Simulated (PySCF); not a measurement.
B3LYP has the VWN-RPA correlation part, as in Gaussian. 

All values below come from B3LYP-D3(BJ)/def2-TZVP (PySCF).

```python
import json, numpy as np
from pyscf import gto, dft
from fastk import lowrank_exchange
atoms = """
C      1.903046    -0.571616    -0.136382
C      0.666381    -0.161062     0.086570
C     -0.365636     0.805197    -0.227803
C     -1.574089    -0.046076     0.009596
C     -0.456111    -0.134845     1.001377
H      2.369292    -1.306747     0.504999
H      2.477532    -0.182145    -0.965507
H     -0.310013     1.881937    -0.241918
H     -1.763088    -0.888939    -0.648913
H     -2.468908     0.471922     0.339882
H     -0.478401     0.132377     2.045770
"""
def scf(charge, spin, dm0=None):
    mol = gto.M(atom=atoms, basis='def2-tzvp', ecp={}, charge=charge, spin=spin, verbose=4, max_memory=1680)
    mf = dft.KS(mol, xc='b3lyp').density_fit(auxbasis="def2-universal-jkfit")
    mf.disp = 'd3bj'
    mf.grids.level = 3
    mf.conv_tol = 1e-8
    mf.max_cycle = 60
    mf.kernel(dm0)
    if not mf.converged:
        mf = mf.newton().run(mf.mo_coeff, mf.mo_occ).undo_soscf()
    return mf
mf = scf(0, 0)
lowrank_exchange(mf)  # same exchange matrices as the stock routine, built faster for response steps
e, occ = np.ravel(mf.mo_energy), np.ravel(mf.mo_occ)
ev = 27.211386245988
occupied, empty = np.sort(e[occ > 0]) * ev, np.sort(e[occ == 0]) * ev
print("highest occupied levels (eV):", np.round(occupied[-6:], 3))
print("lowest empty levels (eV):", np.round(empty[:6], 3))
res = dict(converged=bool(mf.converged), energy=mf.e_tot, dispersion=float(mf.get_dispersion()) if mf.do_disp() else 0.0, nlc=bool(mf.do_nlc()), nao=mf.mol.nao, cycles=mf.cycles,
           occupied=occupied[-8:].tolist(), empty=empty[:8].tolist(), dipole=mf.dip_moment().tolist(), s2=float(mf.spin_square()[0]),
           mulliken=mf.mulliken_pop(verbose=3)[1].tolist(), meta_lowdin=mf.mulliken_meta(verbose=3)[1].tolist())
mf.grids = dft.gen_grid.Grids(mf.mol).set(level=1).build()  # coarser grid for the response steps
res["stable_to_uks"] = bool(mf.stability(internal=False, external=True, return_status=True)[3])
json.dump(res, open("result.json", "w"))
```

Output (fastk is a local helper that only speeds up exchange builds; the second block of atomic charges is the meta-Löwdin one):

```
nuclear repulsion = 154.790891550525
number of shells = 79
number of NR pGTOs = 278
number of NR cGTOs = 191
basis = def2-tzvp
ecp = {}

******** <class 'pyscf.df.df_jk.DFRKS'> ********
method = DFRKS
initial guess = minao
damping factor = 0
level_shift factor = 0
DIIS = <class 'pyscf.scf.diis.CDIIS'>
diis_start_cycle = 1
diis_space = 8
diis_damp = 0
SCF conv_tol = 1e-08
SCF conv_tol_grad = None
SCF max_cycles = 60
direct_scf = False
XC library pyscf.dft.libxc version 7.1.2
    S. Lehtola, C. Steigemann, M. J. T. Oliveira, and M. A. L. Marques,  SoftwareX 7, 1–5 (2018)
XC functionals = b3lyp
    P. J. Stephens, F. J. Devlin, C. F. Chabalowski, and M. J. Frisch,  J. Phys. Chem. 98, 11623 (1994)
radial grids:
    Treutler-Ahlrichs [JCP 102, 346 (1995); DOI:10.1063/1.469408] (M4) radial grids

becke partition: Becke, JCP 88, 2547 (1988); DOI:10.1063/1.454033
grids dens level: 3
symmetrized grids: False
small_rho_cutoff = 0
Initial guess from minao.
tot grids = 129440
******** <class 'pyscf.df.df.DF'> ********
auxbasis = def2-universal-jkfit
Calc dispersion correction with DFTD3.
Parameters: xc=b3lyp, version=d3bj, atm=False
init E= -194.928895085105
  HOMO = -0.265428904007003  LUMO = -0.0627821457119957  gap/eV = 5.51430
cycle= 1 E= -194.07153633847  delta_E= 0.857  |g|= 0.375  |ddm|= 2.58
  HOMO = -0.159879201189632  LUMO = 0.0396825623075081  gap/eV = 5.43035
cycle= 2 E= -194.058638256676  delta_E= 0.0129  |g|= 0.437  |ddm|=  1.9
  HOMO = -0.224027744051408  LUMO = 0.00877390145486601  gap/eV = 6.33486
cycle= 3 E= -194.110603057447  delta_E= -0.052  |g|= 0.0475  |ddm|= 1.28
  HOMO = -0.226026784134259  LUMO = 0.00794465377645537  gap/eV = 6.36669
cycle= 4 E= -194.110738388309  delta_E= -0.000135  |g|= 0.043  |ddm|= 0.0731
  HOMO = -0.224762887662219  LUMO = 0.00925729888017912  gap/eV = 6.36801
cycle= 5 E= -194.111214673926  delta_E= -0.000476  |g|= 0.00629  |ddm|= 0.0374
  HOMO = -0.22489568998386  LUMO = 0.00897155185902676  gap/eV = 6.36385
cycle= 6 E= -194.111222116342  delta_E= -7.44e-06  |g|= 0.00266  |ddm|= 0.00767
  HOMO = -0.224825844619343  LUMO = 0.00909124114098248  gap/eV = 6.36521
cycle= 7 E= -194.111223739224  delta_E= -1.62e-06  |g|= 0.000255  |ddm|= 0.0025
  HOMO = -0.224836547306115  LUMO = 0.00908841763579105  gap/eV = 6.36542
cycle= 8 E= -194.111223751168  delta_E= -1.19e-08  |g|= 0.000135  |ddm|= 0.000372
  HOMO = -0.224830751244504  LUMO = 0.00909244751426641  gap/eV = 6.36537
cycle= 9 E= -194.111223755438  delta_E= -4.27e-09  |g|= 2.31e-05  |ddm|= 0.000113
  HOMO = -0.224833262991577  LUMO = 0.00909126399517035  gap/eV = 6.36541
Extra cycle  E= -194.11122375519  delta_E= 2.48e-10  |g|= 3.86e-05  |ddm|= 6.94e-05
converged SCF energy = -194.11122375519
highest occupied levels (eV): [-11.876 -11.397  -9.352  -8.786  -8.563  -6.118]
lowest empty levels (eV): [0.247 1.18  1.794 1.97  2.111 2.212]
Calc dispersion correction with DFTD3.
Parameters: xc=b3lyp, version=d3bj, atm=False
Dipole moment(X, Y, Z, Debye): -1.02305,  0.90421,  0.61624
 ** Mulliken atomic charges  **
charge of    0C =     -0.34963
charge of    1C =      0.05476
charge of    2C =     -0.11625
charge of    3C =     -0.14361
charge of    4C =     -0.11623
charge of    5H =      0.11318
charge of    6H =      0.11319
charge of    7H =      0.12119
charge of    8H =      0.10295
charge of    9H =      0.09927
charge of   10H =      0.12119
 ** Mulliken atomic charges  **
charge of    0C =     -0.34329
charge of    1C =      0.03544
charge of    2C =     -0.11791
charge of    3C =     -0.19342
charge of    4C =     -0.11792
charge of    5H =      0.12290
charge of    6H =      0.12290
charge of    7H =      0.13174
charge of    8H =      0.11426
charge of    9H =      0.11356
charge of   10H =      0.13174
tot grids = 40736
rhf_real2complex: lowest eigs of H = [0.18709286 0.22123742 0.25181984]
<class 'pyscf.df.df_jk.DFRKS'> wavefunction is stable in the real -> complex stability analysis
rhf_external: lowest eigs of H = [0.10947392 0.16839487 0.22092193]
<class 'pyscf.df.df_jk.DFRKS'> wavefunction is stable in the RHF/RKS -> UHF/UKS stability analysis
```

Cost: roughly 60 core-seconds.
